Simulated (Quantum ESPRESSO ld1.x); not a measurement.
Species: Po36+. Configuration: [Kr] 4d10 4f2 (the NIST ground configuration). Calculated with ld1.x of Quantum ESPRESSO 7.5: Dirac Kohn-Sham, BLYP, spin-unpolarised, spherical densities, point nucleus; open shells are shared between the two j in proportion to 2j + 1.

Spin-orbit splittings of the eigenvalues, e(l+1/2) - e(l-1/2), with zeta = 2 splitting/(2l+1) and mean radii in bohr:

shell  occ.  splitting (eV)  zeta (eV)  <r> j=l-1/2  <r> j=l+1/2
2p        6            2457       1638      0.05291      0.06209
3p        6           557.8      371.9       0.1580       0.1742
3d       10           117.7      47.09       0.1511       0.1560
4p        6           162.0      108.0       0.3479       0.3751
4d       10           32.85      13.14       0.3666       0.3743
4f        2           9.227      2.636       0.3480       0.3514
5p        0           60.45      40.30       0.6441       0.6825

The calculation behind this took 2 s of wall time on one thread (processor not recorded).
